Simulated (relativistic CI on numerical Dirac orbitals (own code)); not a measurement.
# One change at a time: Cm⁴⁹⁺

Base calculation: Dirac-Coulomb-Breit CI, orbitals from a KLI potential per configuration, model QED, unscaled Slater integrals.

Configurations in the expansion (outside the closed core [Ar] 3d10): 4s²4p⁶4d¹⁰4f, 4s²4p⁶4d⁹4f², 4s²4p⁵4d¹⁰4f², 4s²4p⁶4d¹⁰5s, 4s²4p⁶4d¹⁰5p, 4s²4p⁴4d¹⁰4f³, 4s4p⁶4d¹⁰4f², 4s²4p⁶4d⁹4f5s, 4s²4p⁶4d¹⁰5d, 4s²4p⁶4d⁸4f²5s, 4s²4p⁶4d⁹5s², 4s²4p⁶4d¹⁰5f, 4s²4p⁶4d⁹4f5p, 4p⁶4d¹⁰4f³, 4s²4p⁶4d⁹5s5p, 4s²4p⁶4d¹⁰5g. Levels of other configurations are missing.

Variants: (1) P86 correlation estimate; (2) Breit term removed; (3) non-relativistic limit. Shifts of the energy above 4s²4p⁶4d¹⁰4f ²F°5/2, in cm⁻¹, for the lowest level and the first level of each name with at least 55 % of one term (blank where a level changes its place among those of its configuration and J or its character, or is not in the variant):

| Level | Base | Δ(1) | Δ(2) | Δ(3) |
| --- | --- | --- | --- | --- |
| 4s²4p⁶4d¹⁰4f ²F°5/2 | 0 | 0 | 0 | 0 |
| 4s²4p⁶4d¹⁰4f ²F°7/2 | 158477 | 0 | +5487 | -158477 |
| 4s²4p⁶4d⁹4f² ⁴F3/2 | 2450836 | +1434 | +6854 | -79898 |
| 4s²4p⁶4d⁹4f² ⁴P1/2 | 2575875 | +1435 | +6371 |  |
| 4s²4p⁶4d⁹4f² ⁴K15/2 | 2630633 | +1434 | +17237 | -199045 |
| 4s²4p⁶4d⁹4f² ²L17/2 | 2677401 | +1434 | +20427 |  |
| 4s²4p⁶4d⁹4f² ²D3/2 | 2689749 | +1435 | +11696 | -225411 |
| 4s²4p⁶4d⁹4f² ⁴K17/2 | 2792364 | +1434 | +23162 |  |

At this charge energies of transitions that change n are usually good to better than 1 %, and those within a shell (Δn = 0) to a few per cent.

Ionisation energy from the two ground configurations alone: base 2587.52 eV; P86 correlation estimate 2589.69 eV; Breit term removed 2588.38 eV. The NIST ASD value (theoretical) is 2580 eV.

LS names give the leading component of a level, which can be under half, so a name can repeat, a term be missing and a line seem to break the LS rules.

Run times: 4 timed runs behind this took 0.84 to 1.2 s of wall time each, on one thread (processor not recorded).
